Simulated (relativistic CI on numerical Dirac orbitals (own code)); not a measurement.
# Energy levels of Rg¹¹⁺

Calculated at this level of theory: Dirac-Coulomb-Breit CI, separate exchange-only KLI orbitals for each configuration, a model potential for QED, unscaled Slater integrals (own radial code, finite nucleus).

Configurations in the expansion (outside the closed core [Xe] 4f14 5d10): 5f14 6s2 6p6, 5f14 6s2 6p5 6d, 5f14 6s2 6p5 6f, 5f13 6s2 6p6 6d, 5f14 6s 6p6 6d, 5f14 6s2 6p5 7s, 5f13 6s2 6p6 5g, 5f13 6s2 6p6 7s, 5f14 6s2 6p5 6g, 5f14 6s2 6p5 7p, 5f14 6s 6p6 6f. Double excitations out of closed p, d and f shells are left out; levels of such configurations are missing from the list, as are those of other unlisted configurations, and high levels can miss mixing partners.

| No. | Configuration | Term | J | E (eV) | % | Next component (%) | Landé g |
| --- | --- | --- | --- | --- | --- | --- | --- |
| 1 | 5f14 6s2 6p6 | 1S | 0 | 0.000 | 100 |  |  |
| 2 | 5f14 6s2 6p5 6d | 3P° | 0 | 46.915 | 100 |  |  |
| 3 | 5f14 6s2 6p5 6d | 3P° | 1 | 48.440 | 76 | 24 3D° | 1.257 |
| 4 | 5f14 6s2 6p5 6d | 3F° | 3 | 49.758 | 57 | 34 1F° | 1.076 |
| 5 | 5f14 6s2 6p5 6d | 3D° | 2 | 50.202 | 56 | 17 3F° | 1.110 |
| 6 | 5f14 6s2 6p5 6d | 3F° | 4 | 53.300 | 100 |  | 1.250 |
| 7 | 5f14 6s2 6p5 6d | 1D° | 2 | 54.169 | 52 | 39 3P° | 1.175 |
| 8 | 5f14 6s2 6p5 6d | 3D° | 3 | 56.063 | 68 | 31 1F° | 1.227 |
| 9 | 5f14 6s2 6p5 6d | 1P° | 1 | 60.667 | 53 | 30 3D° | 0.907 |
| 10 | 5f14 6s2 6p5 7s | 3P° | 2 | 71.105 | 62 | 29 5f13 6s2 6p6 6d 3P° | 1.466 |
| 11 | 5f13 6s2 6p6 6d | 3P° | 2 | 72.399 | 42 | 37 5f14 6s2 6p5 7s 3P° | 1.417 |
| 12 | 5f14 6s2 6p5 7s | 1P° | 1 | 72.735 | 64 | 33 3P° | 1.166 |
| 13 | 5f13 6s2 6p6 6d | 3H° | 5 | 72.887 | 52 | 41 1H° | 1.030 |
| 14 | 5f13 6s2 6p6 6d | 3D° | 3 | 73.748 | 42 | 42 3F° | 1.162 |
| 15 | 5f13 6s2 6p6 6d | 3G° | 4 | 74.185 | 43 | 27 3F° | 1.073 |
| 16 | 5f13 6s2 6p6 6d | 3P° | 1 | 77.523 | 68 | 30 3D° | 1.185 |
| 17 | 5f13 6s2 6p6 6d | 3H° | 6 | 77.553 | 100 |  | 1.165 |
| 18 | 5f13 6s2 6p6 6d | 1D° | 2 | 77.931 | 41 | 21 3P° | 1.088 |
| 19 | 5f13 6s2 6p6 6d | 3H° | 4 | 78.391 | 77 | 22 3F° | 0.898 |
| 20 | 5f13 6s2 6p6 6d | 3D° | 3 | 78.959 | 49 | 31 1F° | 1.142 |
| 21 | 5f13 6s2 6p6 6d | 1G° | 4 | 79.126 | 46 | 42 3F° | 1.088 |
| 22 | 5f13 6s2 6p6 6d | 3F° | 2 | 79.160 | 46 | 46 1D° | 0.859 |
| 23 | 5f13 6s2 6p6 6d | 3G° | 5 | 79.251 | 83 | 17 1H° | 1.165 |
| 24 | 5f13 6s2 6p6 6d | 3G° | 3 | 80.278 | 60 | 38 1F° | 0.851 |
| 25 | 5f13 6s2 6p6 6d | 1P° | 1 | 81.797 | 77 | 15 3D° | 0.918 |
| 26 | 5f13 6s2 6p6 6d | 3P° | 0 | 82.074 | 100 |  |  |
| 27 | 5f13 6s2 6p6 6d | 3D° | 1 | 83.414 | 55 | 30 3P° | 0.875 |
| 28 | 5f13 6s2 6p6 6d | 3H° | 5 | 83.727 | 48 | 42 1H° | 1.034 |
| 29 | 5f13 6s2 6p6 6d | 3D° | 2 | 84.084 | 50 | 35 3F° | 0.994 |
| 30 | 5f13 6s2 6p6 6d | 3F° | 3 | 84.750 | 47 | 24 3G° | 1.005 |
| 31 | 5f13 6s2 6p6 6d | 3G° | 4 | 85.038 | 54 | 32 1G° | 1.034 |
| 32 | 5f14 6s2 6p5 7p | 3P | 1 | 86.432 | 48 | 35 3S | 1.541 |
| 33 | 5f14 6s2 6p5 7p | 3D | 2 | 86.729 | 50 | 34 1D | 1.161 |
| 34 | 5f13 6s2 6p6 7s | 3F° | 4 | 96.369 | 100 |  | 1.249 |
| 35 | 5f14 6s2 6p5 6d | 3F° | 2 | 96.499 | 72 | 21 1D° | 0.769 |
| 36 | 5f13 6s2 6p6 7s | 1F° | 3 | 96.549 | 54 | 46 3F° | 1.036 |
| 37 | 5f14 6s2 6p5 7p | 3D | 3 | 100.324 | 99 |  | 1.333 |
| 38 | 5f14 6s2 6p5 7p | 1P | 1 | 100.395 | 56 | 34 3S | 1.300 |
| 39 | 5f14 6s2 6p5 6d | 1P° | 1 | 101.002 | 43 | 41 3D° | 0.852 |
| 40 | 5f14 6s2 6p5 7p | 3P | 2 | 101.352 | 67 | 33 1D | 1.335 |
| 41 | 5f14 6s2 6p5 6d | 3P° | 2 | 101.601 | 43 | 37 3D° | 1.264 |
| 42 | 5f13 6s2 6p6 7s | 3F° | 3 | 101.738 | 25 | 23 5f14 6s2 6p5 6d 3F° | 1.082 |
| 43 | 5f13 6s2 6p6 7s | 3F° | 2 | 102.205 | 97 | 1 5f14 6s2 6p5 6d 3D° | 0.677 |
| 44 | 5f13 6s2 6p6 7s | 3F° | 3 | 102.767 | 30 | 25 1F° | 1.073 |
| 45 | 5f14 6s2 6p5 7p | 1S | 0 | 103.035 | 63 | 37 3P |  |
| 46 | 5f14 6s2 6p5 6f | 3D | 1 | 105.649 | 98 | 1 5f14 6s 6p6 6d 3D | 0.502 |
| 47 | 5f14 6s2 6p5 6f | 3D | 2 | 106.650 | 76 | 20 3F | 1.063 |
| 48 | 5f14 6s2 6p5 6f | 3G | 4 | 107.197 | 54 | 42 1G | 1.035 |
| 49 | 5f14 6s2 6p5 6f | 3G | 5 | 107.417 | 100 |  | 1.200 |
| 50 | 5f14 6s2 6p5 6f | 3F | 3 | 107.829 | 56 | 36 3D | 1.154 |
| 51 | 5f14 6s2 6p5 6f | 1F | 3 | 108.261 | 63 | 20 3G | 0.989 |
| 52 | 5f14 6s2 6p5 6f | 3F | 4 | 108.906 | 71 | 24 1G | 1.179 |
| 53 | 5f14 6s2 6p5 6f | 1D | 2 | 109.304 | 63 | 35 3F | 0.889 |
| 54 | 5f14 6s2 6p5 7s | 3P° | 0 | 119.417 | 100 |  |  |
| 55 | 5f14 6s2 6p5 7s | 3P° | 1 | 119.727 | 66 | 34 1P° | 1.328 |
| 56 | 5f14 6s2 6p5 7p | 3D | 1 | 134.237 | 72 | 23 1P | 0.662 |
| 57 | 5f14 6s2 6p5 7p | 3P | 0 | 136.305 | 63 | 37 1S |  |
| 58 | 5f14 6s 6p6 6d | 3D | 1 | 140.660 | 97 | 2 5f14 6s2 6p5 7p 3D | 0.501 |
| 59 | 5f14 6s 6p6 6d | 3D | 2 | 140.809 | 74 | 23 1D | 1.117 |
| 60 | 5f14 6s 6p6 6d | 3D | 3 | 144.503 | 93 | 3 5f14 6s2 6p5 6f 3F | 1.319 |
| 61 | 5f14 6s 6p6 6d | 1D | 2 | 146.820 | 72 | 23 3D | 1.046 |
| 62 | 5f13 6s2 6p6 5g | 3P° | 0 | 148.160 | 100 |  |  |
| 63 | 5f14 6s2 6p5 7p | 3P | 1 | 148.495 | 51 | 28 3S | 1.491 |
| 64 | 5f13 6s2 6p6 5g | 3P° | 1 | 148.649 | 84 | 16 3D° | 1.341 |
| 65 | 5f14 6s2 6p5 7p | 3D | 2 | 148.816 | 47 | 32 1D | 1.160 |
| 66 | 5f13 6s2 6p6 5g | 3P° | 2 | 149.187 | 52 | 26 3D° | 1.305 |
| 67 | 5f13 6s2 6p6 5g | 3K° | 8 | 149.592 | 100 |  | 1.124 |
| 68 | 5f13 6s2 6p6 5g | 3K° | 7 | 149.988 | 53 | 46 1K° | 1.008 |
| 69 | 5f13 6s2 6p6 5g | 3F° | 2 | 150.257 | 42 | 30 1D° | 0.881 |
| 70 | 5f13 6s2 6p6 5g | 3D° | 3 | 150.387 | 48 | 44 3F° | 1.188 |

Energies count from the lowest computed level; ° marks odd parity.

The mean weight of the leading LS term, summed over parents, in these 70 levels is 66 %, and that of the leading jj configuration (from the same eigenvectors) 90 %, so jj coupling describes them better and the LS labels are nominal.

At this charge transitions that keep the count of f electrons are usually good to a few per cent. Levels and lines within the n = 5 or 6 shells can be off by up to 10 % or somewhat more, and those that change n by about 2 %, since core polarisation is missing. Levels that differ in their count of f electrons can be misplaced by several ten thousand cm⁻¹, since the correlation energy of f electrons is missing or only estimated; rates across such gaps can be off by orders of magnitude.

LS names give the leading component of a level, which can be under half, so a name can repeat, a term be missing and a line seem to break the LS rules.

Cost: the calculation behind this took 1.7 s (wall time) on one thread of Arm Neoverse V1. The host was shared, so the time is rough.
